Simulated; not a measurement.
Relaxation of C6H12CuNO⁻, that is Cu(NCMe)(OtBu) with one electron more (charge -1, doublet) with UKS PBE-D4/def2-SVP.

Positions (Å) and forces (eV/Å) at steps 15, 16, 17, 18, 19, 20, 21, 22, 23, 24, 25, 26, 27, 28, 29 of 34:

```xyz
21
step=15 energy=-54563.8061 eV
Cu    0.772    0.883    0.734   -0.030   -0.022   -0.073
N     0.884    1.026    2.512    0.047    0.048    0.049
C     1.137    1.324    3.683   -0.015   -0.017   -0.048
C     0.561    0.680    4.940   -0.008   -0.010    0.004
H     0.050    1.443    5.568   -0.003    0.007    0.006
H     1.378    0.265    5.571    0.007   -0.003    0.008
H    -0.169   -0.143    4.714   -0.005   -0.006   -0.006
O     0.707    0.805   -1.107    0.049    0.063    0.092
C    -0.091   -0.114   -1.764   -0.005   -0.067    0.038
C    -1.585    0.084   -1.401    0.000    0.006   -0.014
C     0.097    0.100   -3.284   -0.009    0.031   -0.069
C     0.321   -1.565   -1.406   -0.001   -0.008    0.013
H    -2.273   -0.602   -1.945   -0.006   -0.006   -0.005
H    -1.711   -0.073   -0.309    0.002   -0.004    0.006
H    -1.877    1.132   -1.622   -0.004    0.003   -0.003
H    -0.187    1.141   -3.544   -0.001    0.008   -0.003
H    -0.505   -0.600   -3.902   -0.011   -0.009   -0.010
H     1.169   -0.026   -3.543    0.003   -0.003    0.013
H     0.183   -1.715   -0.314    0.000   -0.006    0.006
H     1.400   -1.703   -1.627   -0.005    0.002   -0.002
H    -0.261   -2.342   -1.953   -0.004   -0.008   -0.002
21
step=16 energy=-54563.8049 eV rejected
Cu    0.841    0.949    0.705   -0.053   -0.055   -0.224
N     0.971    1.131    2.473    0.116    0.163    0.654
C     1.140    1.370    3.678   -0.147   -0.178   -0.463
C     0.513    0.627    4.862   -0.134    0.004   -0.063
H    -0.077    1.330    5.501    0.084   -0.090   -0.114
H     1.309    0.215    5.522   -0.004   -0.010   -0.007
H    -0.163   -0.219    4.540    0.117    0.147    0.054
O     0.746    0.826   -1.140    0.112    0.135    0.213
C    -0.075   -0.102   -1.750   -0.101   -0.170    0.111
C    -1.559    0.114   -1.345    0.003    0.013   -0.024
C     0.068    0.068   -3.278   -0.019    0.017   -0.163
C     0.334   -1.549   -1.361    0.024   -0.009    0.004
H    -2.269   -0.582   -1.850    0.022    0.020    0.012
H    -1.651   -0.013   -0.244    0.012   -0.003   -0.039
H    -1.848    1.159   -1.584   -0.017   -0.005    0.001
H    -0.224    1.100   -3.565    0.000   -0.014    0.018
H    -0.553   -0.653   -3.857    0.017    0.024    0.014
H     1.132   -0.066   -3.568   -0.024   -0.008    0.032
H     0.229   -1.665   -0.260    0.004    0.005   -0.044
H     1.405   -1.701   -1.612   -0.031   -0.009    0.010
H    -0.271   -2.337   -1.867    0.019    0.025    0.017
21
step=17 energy=-54563.8084 eV
Cu    0.800    0.913    0.722   -0.032   -0.028   -0.108
N     0.929    1.082    2.495    0.075    0.086    0.179
C     1.144    1.349    3.682   -0.063   -0.081   -0.137
C     0.540    0.655    4.902   -0.040    0.006   -0.009
H    -0.007    1.391    5.535    0.020   -0.025   -0.017
H     1.344    0.236    5.547    0.002    0.001    0.005
H    -0.168   -0.175    4.627    0.030    0.034    0.002
O     0.723    0.814   -1.119    0.067    0.075    0.127
C    -0.084   -0.110   -1.755   -0.039   -0.076    0.035
C    -1.575    0.097   -1.377    0.005   -0.009   -0.012
C     0.084    0.087   -3.279   -0.010    0.015   -0.082
C     0.327   -1.560   -1.385   -0.003   -0.001    0.012
H    -2.271   -0.594   -1.905    0.000    0.002    0.002
H    -1.687   -0.047   -0.280    0.003   -0.002   -0.007
H    -1.866    1.143   -1.605   -0.001   -0.002   -0.002
H    -0.203    1.124   -3.550    0.002   -0.001    0.004
H    -0.526   -0.622   -3.882    0.000    0.003   -0.002
H     1.153   -0.043   -3.551   -0.007   -0.002    0.014
H     0.204   -1.695   -0.289    0.001   -0.003   -0.009
H     1.402   -1.704   -1.620   -0.012    0.003    0.001
H    -0.265   -2.342   -1.914    0.002    0.004    0.004
21
step=18 energy=-54563.8100 eV
Cu    0.830    0.944    0.711   -0.029   -0.033   -0.110
N     0.980    1.143    2.478    0.089    0.120    0.422
C     1.152    1.373    3.682   -0.119   -0.140   -0.285
C     0.518    0.631    4.862   -0.072    0.008   -0.068
H    -0.063    1.336    5.503    0.049   -0.054   -0.076
H     1.308    0.206    5.522   -0.005   -0.006   -0.014
H    -0.165   -0.204    4.534    0.080    0.097    0.044
O     0.739    0.823   -1.129    0.040    0.060    0.107
C    -0.078   -0.105   -1.746   -0.059   -0.107    0.040
C    -1.565    0.106   -1.352    0.007    0.021   -0.011
C     0.072    0.073   -3.276   -0.007    0.012   -0.055
C     0.331   -1.552   -1.363    0.020   -0.004    0.000
H    -2.269   -0.589   -1.864    0.017    0.010    0.004
H    -1.664   -0.026   -0.252    0.007    0.001   -0.021
H    -1.855    1.151   -1.589   -0.014   -0.002    0.004
H    -0.217    1.108   -3.554    0.002   -0.006    0.004
H    -0.545   -0.642   -3.864    0.007    0.012    0.012
H     1.138   -0.060   -3.557   -0.012   -0.002    0.013
H     0.222   -1.674   -0.263    0.002    0.004   -0.024
H     1.403   -1.703   -1.610   -0.015   -0.008    0.007
H    -0.271   -2.339   -1.875    0.012    0.016    0.009
21
step=19 energy=-54563.8113 eV
Cu    0.837    0.955    0.710   -0.018   -0.030   -0.086
N     1.004    1.172    2.475    0.090    0.132    0.460
C     1.159    1.384    3.684   -0.134   -0.184   -0.359
C     0.512    0.621    4.844   -0.075    0.033   -0.066
H    -0.082    1.320    5.482    0.063   -0.081   -0.053
H     1.295    0.189    5.507   -0.018    0.011    0.001
H    -0.166   -0.212    4.498    0.088    0.112    0.028
O     0.741    0.825   -1.128    0.051    0.023    0.103
C    -0.078   -0.108   -1.739   -0.060    0.048   -0.021
C    -1.562    0.112   -1.346    0.000   -0.067    0.027
C     0.067    0.071   -3.270    0.019   -0.036   -0.040
C     0.335   -1.554   -1.355   -0.021    0.004    0.015
H    -2.265   -0.586   -1.857    0.000    0.013    0.019
H    -1.660   -0.017   -0.246   -0.010   -0.002   -0.020
H    -1.857    1.155   -1.585    0.024   -0.006   -0.010
H    -0.222    1.106   -3.550   -0.001   -0.011    0.021
H    -0.554   -0.645   -3.853    0.016    0.015   -0.001
H     1.132   -0.065   -3.553   -0.012   -0.003   -0.005
H     0.229   -1.672   -0.254    0.003   -0.001   -0.025
H     1.406   -1.708   -1.604   -0.016    0.011    0.001
H    -0.269   -2.342   -1.862    0.010    0.020    0.011
21
step=20 energy=-54563.8146 eV
Cu    0.846    0.968    0.712   -0.004   -0.017   -0.018
N     1.039    1.213    2.472    0.075    0.121    0.408
C     1.172    1.399    3.688   -0.122   -0.188   -0.351
C     0.505    0.610    4.819   -0.066    0.037   -0.064
H    -0.102    1.296    5.458    0.053   -0.071   -0.035
H     1.275    0.165    5.489   -0.018    0.017   -0.006
H    -0.164   -0.214    4.442    0.083    0.100    0.028
O     0.742    0.828   -1.122   -0.017   -0.024    0.026
C    -0.079   -0.108   -1.731    0.005    0.028   -0.020
C    -1.563    0.111   -1.337   -0.001   -0.029    0.014
C     0.066    0.067   -3.264   -0.003   -0.013    0.013
C     0.334   -1.552   -1.344   -0.014   -0.006    0.019
H    -2.267   -0.589   -1.844    0.009    0.010    0.006
H    -1.662   -0.015   -0.236    0.004    0.007   -0.017
H    -1.857    1.153   -1.581    0.005   -0.005    0.004
H    -0.221    1.103   -3.540    0.008   -0.011   -0.005
H    -0.557   -0.647   -3.847    0.009    0.014    0.008
H     1.130   -0.072   -3.547   -0.009    0.006   -0.001
H     0.231   -1.667   -0.243    0.003    0.001   -0.018
H     1.404   -1.707   -1.595   -0.009    0.008    0.001
H    -0.271   -2.341   -1.848    0.009    0.016    0.008
21
step=21 energy=-54563.8177 eV
Cu    0.870    1.000    0.713    0.030    0.023    0.172
N     1.130    1.318    2.462    0.019    0.046    0.467
C     1.204    1.426    3.693   -0.124   -0.132   -0.389
C     0.485    0.587    4.755    0.015   -0.049   -0.133
H    -0.147    1.229    5.412    0.007    0.009   -0.078
H     1.222    0.104    5.438   -0.025    0.000   -0.077
H    -0.164   -0.212    4.292    0.089    0.111    0.099
O     0.740    0.833   -1.110   -0.103   -0.115   -0.138
C    -0.083   -0.110   -1.712    0.092    0.171    0.009
C    -1.565    0.107   -1.314   -0.015    0.018    0.003
C     0.061    0.060   -3.248   -0.004   -0.046    0.085
C     0.333   -1.547   -1.312    0.008   -0.011   -0.042
H    -2.267   -0.598   -1.815   -0.004    0.002    0.011
H    -1.658   -0.008   -0.213   -0.002   -0.007   -0.005
H    -1.863    1.147   -1.564    0.003   -0.002   -0.004
H    -0.215    1.097   -3.531   -0.015    0.000    0.026
H    -0.569   -0.650   -3.828    0.011   -0.002   -0.002
H     1.124   -0.086   -3.531    0.006   -0.014   -0.007
H     0.235   -1.657   -0.210   -0.005    0.017   -0.004
H     1.402   -1.700   -1.568    0.010   -0.014    0.002
H    -0.274   -2.339   -1.809    0.009   -0.007    0.003
21
step=22 energy=-54563.8203 eV
Cu    0.879    1.011    0.714    0.014    0.018    0.152
N     1.140    1.334    2.462    0.030    0.044    0.350
C     1.206    1.428    3.693   -0.123   -0.158   -0.344
C     0.479    0.578    4.740    0.017   -0.008   -0.117
H    -0.156    1.225    5.387    0.034   -0.045   -0.012
H     1.215    0.084    5.416   -0.059    0.038   -0.028
H    -0.171   -0.217    4.273    0.089    0.113    0.049
O     0.742    0.838   -1.109   -0.099   -0.098   -0.132
C    -0.083   -0.106   -1.706    0.121    0.044   -0.050
C    -1.564    0.111   -1.306   -0.008    0.015    0.007
C     0.060    0.053   -3.243   -0.033    0.038    0.070
C     0.336   -1.543   -1.310   -0.009   -0.014    0.053
H    -2.269   -0.596   -1.801    0.009    0.000   -0.004
H    -1.656   -0.002   -0.205    0.003    0.007    0.000
H    -1.861    1.150   -1.561   -0.003   -0.001    0.006
H    -0.222    1.089   -3.522    0.009   -0.001   -0.030
H    -0.570   -0.660   -3.820   -0.005    0.001    0.015
H     1.121   -0.095   -3.529    0.005    0.009    0.007
H     0.238   -1.646   -0.207    0.008   -0.020    0.007
H     1.405   -1.698   -1.565    0.008    0.010    0.000
H    -0.269   -2.338   -1.803   -0.005    0.008    0.001
21
step=23 energy=-54563.8027 eV rejected
Cu    0.865    1.039    0.711   -0.189    0.150    0.060
N     1.047    1.421    2.455    0.239   -0.248   -0.229
C     1.208    1.400    3.672   -0.174    0.154    0.286
C     0.485    0.555    4.720    0.098   -0.047   -0.084
H    -0.124    1.204    5.388    0.008    0.003   -0.013
H     1.224    0.042    5.375   -0.031   -0.004    0.013
H    -0.187   -0.219    4.259   -0.001    0.030    0.000
O     0.756    0.836   -1.114    0.007   -0.062   -0.065
C    -0.074   -0.105   -1.702    0.047    0.016   -0.017
C    -1.554    0.121   -1.298    0.003    0.000    0.005
C     0.062    0.044   -3.238   -0.008    0.009    0.026
C     0.337   -1.543   -1.296   -0.006   -0.015    0.017
H    -2.263   -0.590   -1.782    0.003    0.003   -0.003
H    -1.640    0.021   -0.195    0.001    0.002    0.001
H    -1.850    1.157   -1.562   -0.003    0.006    0.000
H    -0.220    1.078   -3.529    0.002    0.001   -0.006
H    -0.568   -0.674   -3.808   -0.003   -0.002    0.004
H     1.124   -0.105   -3.525    0.000    0.001   -0.002
H     0.240   -1.641   -0.193    0.007   -0.004    0.000
H     1.405   -1.706   -1.553    0.002    0.008    0.004
H    -0.274   -2.337   -1.784   -0.003   -0.001    0.003
21
step=24 energy=-54563.8242 eV
Cu    0.869    1.015    0.713    0.027    0.049    0.016
N     1.139    1.359    2.450    0.047    0.010   -0.036
C     1.205    1.423    3.676   -0.073   -0.059    0.086
C     0.471    0.560    4.700    0.013    0.018   -0.044
H    -0.175    1.194    5.348    0.003   -0.013   -0.001
H     1.195    0.061    5.383   -0.013    0.000   -0.009
H    -0.168   -0.224    4.210    0.027    0.030    0.026
O     0.746    0.840   -1.114    0.025    0.013   -0.018
C    -0.078   -0.104   -1.700   -0.004    0.007   -0.026
C    -1.555    0.122   -1.289   -0.002   -0.014    0.002
C     0.053    0.047   -3.236   -0.002   -0.010    0.016
C     0.342   -1.538   -1.288   -0.010    0.000   -0.001
H    -2.268   -0.589   -1.768    0.000    0.006    0.011
H    -1.627    0.024   -0.184   -0.028   -0.005   -0.008
H    -1.850    1.159   -1.551   -0.008   -0.004    0.000
H    -0.231    1.080   -3.524   -0.002   -0.003   -0.010
H    -0.577   -0.673   -3.803    0.002    0.003   -0.001
H     1.115   -0.100   -3.525   -0.002   -0.001   -0.009
H     0.253   -1.623   -0.183   -0.001   -0.023   -0.004
H     1.410   -1.694   -1.548   -0.002   -0.003    0.000
H    -0.267   -2.339   -1.767    0.004    0.000    0.010
21
step=25 energy=-54563.8270 eV
Cu    0.895    1.046    0.710   -0.001    0.014    0.004
N     1.172    1.397    2.446    0.032   -0.007   -0.027
C     1.211    1.427    3.675   -0.055   -0.031    0.099
C     0.461    0.545    4.669    0.023    0.009   -0.051
H    -0.199    1.165    5.317   -0.001    0.001   -0.004
H     1.172    0.034    5.357   -0.005    0.003   -0.014
H    -0.168   -0.232    4.155    0.015    0.019    0.009
O     0.753    0.850   -1.114   -0.005    0.002   -0.017
C    -0.075   -0.098   -1.689   -0.005   -0.021   -0.004
C    -1.553    0.125   -1.277   -0.023    0.022    0.016
C     0.049    0.040   -3.226   -0.004   -0.009   -0.006
C     0.344   -1.532   -1.272    0.018   -0.018    0.007
H    -2.264   -0.591   -1.750    0.013    0.003   -0.006
H    -1.631    0.033   -0.172    0.007    0.001   -0.006
H    -1.852    1.159   -1.546   -0.008    0.002    0.003
H    -0.237    1.070   -3.524   -0.001    0.001    0.000
H    -0.585   -0.684   -3.785   -0.002   -0.001    0.001
H     1.108   -0.109   -3.522    0.001    0.001    0.001
H     0.259   -1.621   -0.168   -0.002    0.009   -0.003
H     1.410   -1.691   -1.537    0.003   -0.004    0.000
H    -0.269   -2.333   -1.747    0.001    0.006   -0.003
21
step=26 energy=-54563.8257 eV rejected
Cu    0.953    1.085    0.704    0.044   -0.074   -0.076
N     1.284    1.432    2.433   -0.131    0.065    0.537
C     1.218    1.439    3.667    0.040   -0.090   -0.377
C     0.425    0.515    4.588   -0.013    0.024   -0.086
H    -0.282    1.101    5.222    0.031   -0.012   -0.049
H     1.104   -0.009    5.299   -0.011    0.003   -0.038
H    -0.161   -0.253    4.010    0.044    0.055    0.048
O     0.762    0.870   -1.119    0.016    0.057    0.045
C    -0.071   -0.088   -1.666   -0.030   -0.022    0.018
C    -1.545    0.139   -1.240   -0.026   -0.010    0.027
C     0.030    0.025   -3.207    0.007   -0.019   -0.050
C     0.356   -1.515   -1.233   -0.006   -0.012    0.001
H    -2.257   -0.588   -1.697    0.007    0.013    0.006
H    -1.614    0.062   -0.133    0.013    0.002   -0.018
H    -1.856    1.167   -1.522    0.013   -0.006    0.000
H    -0.264    1.049   -3.521   -0.002   -0.005    0.016
H    -0.610   -0.711   -3.743    0.007    0.006    0.003
H     1.085   -0.126   -3.516   -0.005   -0.002    0.004
H     0.286   -1.591   -0.126   -0.002    0.019   -0.015
H     1.419   -1.679   -1.510   -0.006    0.005    0.000
H    -0.262   -2.323   -1.689    0.009    0.004    0.003
21
step=27 energy=-54563.8287 eV
Cu    0.917    1.068    0.712   -0.003   -0.010   -0.027
N     1.213    1.427    2.445    0.021    0.025    0.032
C     1.217    1.436    3.676   -0.019   -0.027   -0.085
C     0.448    0.530    4.626   -0.025   -0.004    0.076
H    -0.225    1.131    5.278    0.007   -0.009   -0.008
H     1.144    0.001    5.316   -0.003    0.001   -0.012
H    -0.170   -0.233    4.081    0.013    0.010   -0.019
O     0.753    0.860   -1.114    0.017   -0.005    0.005
C    -0.075   -0.096   -1.678    0.010    0.052    0.031
C    -1.551    0.133   -1.261    0.014   -0.042   -0.019
C     0.042    0.029   -3.218    0.001    0.009    0.010
C     0.350   -1.526   -1.252   -0.026    0.024    0.001
H    -2.262   -0.583   -1.734   -0.021   -0.004    0.002
H    -1.627    0.039   -0.156    0.002    0.003    0.013
H    -1.853    1.168   -1.528    0.016   -0.006   -0.006
H    -0.247    1.057   -3.523   -0.002   -0.003   -0.001
H    -0.594   -0.700   -3.766    0.000   -0.002   -0.002
H     1.100   -0.121   -3.517   -0.001   -0.003   -0.001
H     0.263   -1.605   -0.148    0.004   -0.005    0.014
H     1.417   -1.684   -1.515   -0.005    0.006   -0.004
H    -0.260   -2.330   -1.723    0.000   -0.011    0.001
21
step=28 energy=-54563.8301 eV
Cu    0.936    1.086    0.707   -0.005   -0.007   -0.059
N     1.242    1.456    2.437   -0.003    0.000    0.139
C     1.216    1.435    3.668    0.018    0.019   -0.114
C     0.434    0.512    4.588   -0.023   -0.010   -0.004
H    -0.255    1.099    5.238    0.014   -0.018   -0.016
H     1.119   -0.030    5.278   -0.008    0.003   -0.009
H    -0.168   -0.240    4.010    0.001    0.006    0.017
O     0.762    0.871   -1.119   -0.022    0.002    0.035
C    -0.071   -0.088   -1.667   -0.017   -0.091   -0.010
C    -1.547    0.137   -1.243    0.025    0.066   -0.004
C     0.035    0.020   -3.209   -0.007    0.019   -0.004
C     0.353   -1.515   -1.231    0.040    0.015    0.001
H    -2.264   -0.581   -1.702    0.021   -0.006   -0.004
H    -1.612    0.056   -0.136   -0.005    0.007    0.003
H    -1.845    1.169   -1.521   -0.024    0.000    0.014
H    -0.257    1.045   -3.521    0.004   -0.004   -0.010
H    -0.602   -0.715   -3.747   -0.003    0.001    0.008
H     1.092   -0.132   -3.514   -0.003    0.004    0.005
H     0.274   -1.584   -0.125    0.005   -0.005    0.005
H     1.418   -1.674   -1.501    0.002   -0.010    0.008
H    -0.259   -2.326   -1.690   -0.008    0.009    0.001
21
step=29 energy=-54563.8311 eV
Cu    0.960    1.116    0.700   -0.012   -0.014   -0.099
N     1.274    1.498    2.427   -0.027   -0.032    0.311
C     1.217    1.437    3.657    0.015    0.024   -0.219
C     0.416    0.487    4.535   -0.027   -0.015   -0.031
H    -0.290    1.053    5.185    0.024   -0.012   -0.033
H     1.085   -0.072    5.226   -0.005    0.007   -0.021
H    -0.171   -0.251    3.922    0.020    0.030    0.028
O     0.771    0.883   -1.125    0.010    0.023    0.068
C    -0.066   -0.082   -1.653   -0.024   -0.043   -0.001
C    -1.538    0.151   -1.220    0.002    0.012    0.007
C     0.025    0.007   -3.197   -0.004   -0.002   -0.024
C     0.363   -1.504   -1.203    0.003    0.000    0.001
H    -2.257   -0.575   -1.665    0.010    0.003    0.000
H    -1.600    0.084   -0.112    0.015   -0.001   -0.002
H    -1.844    1.179   -1.507    0.003   -0.004   -0.003
H    -0.271    1.027   -3.522    0.002   -0.008    0.009
H    -0.617   -0.737   -3.719    0.004    0.006    0.008
H     1.079   -0.148   -3.510   -0.005    0.000    0.007
H     0.295   -1.564   -0.095   -0.002    0.014   -0.002
H     1.425   -1.670   -1.479   -0.004    0.005   -0.002
H    -0.255   -2.319   -1.646    0.001    0.007    0.001
```

The highest occupied level of the relaxed charge -1 doublet lies above zero (up to 1.92 eV). By energy differences its removal costs 0.21 eV (each at its own geometry, to the charge 0 singlet, at PBE0-D4/def2-TZVP). The relaxation made no stability test and no search for a lower SCF solution. No other spin state of charge -1 was run.

Cost: the PBE-D4/def2-SVP relaxation behind this (21 atoms in its input) took 2.7 min of wall time on 4 threads of Arm Neoverse V1. The command was `dft run in.yaml --threads 4 --pin off --events-out ev --progress --plain --max-ram 6963MiB`. The host was shared with other jobs. The program was a development build.
